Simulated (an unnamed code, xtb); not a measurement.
PBE against PBE0 for SiHCl3, multiplicity 1. Each level is taken at its own relaxed geometries (xtb for GFN2-xTB; the unnamed code for the rest; where no basis is named, def2-TZVP; correlated levels with the program's default frozen cores; DFT functionals carry a dispersion term only where D3 is named).

The structure compared is the lowest at PBE0 among those that both levels reach and that pass the checks made (modes over 15 cm⁻¹, clear bonding, no singlet with degenerate open orbitals and, where defined, T1 under 0.022 for singlets or 0.03 for open shells and <S²> within 0.1 of the pure value). Its geometry at PBE:

```xyz
5

Si     0.0064    -0.0040     0.1102
Cl    -1.2921    -1.4444    -0.5451
Cl    -0.6685     1.8419    -0.4622
Cl     1.8616    -0.3359    -0.6889
H      0.0926    -0.0575     1.5859
```
Charge 0, spin multiplicity 1.

```tsv
quantity	GFN2-xTB	PBE	PBE0	MP2
mean Cl–Si bond (Å)	2.010	2.047	___	2.029
mean Si–H bond (Å)	1.451	1.479	___	1.461
highest mode (cm⁻¹)	2325	2237	___	2373
harmonic zero-point energy (kcal/mol)	7.95	8.54	___	9.09
```

Problem. Estimate the withheld PBE0 values from the levels shown.

Solution. 
- mean Cl–Si bond (Å), PBE0: 2.030
- mean Si–H bond (Å), PBE0: 1.469
- highest mode (cm⁻¹), PBE0: 2309
- harmonic zero-point energy (kcal/mol), PBE0: 8.87

PBE − PBE0: mean Cl–Si bond (Å) +0.017; mean Si–H bond (Å) +0.010; highest mode (cm⁻¹) -72; harmonic zero-point energy (kcal/mol) -0.33.

The ab initio and DFT runs are restricted. MP2 started from a stationary point reached with PBE0/def2-TZVP. Only some starts were tried; other isomers or loose complexes may lie lower. Modes are matched by rank, not by symmetry. 

PBE0 is itself an approximate functional, so these are differences between two approximations. Differences are taken before rounding.
Bonds are judged by distance (1.2 times the sum of covalent radii, 1.32 for bridging hydrogen, 1.5 where pieces are held stiffly; atoms across a flat four-ring of two O, N, S or halogen bridges, and doubly bridged s-block atoms, are not joined).
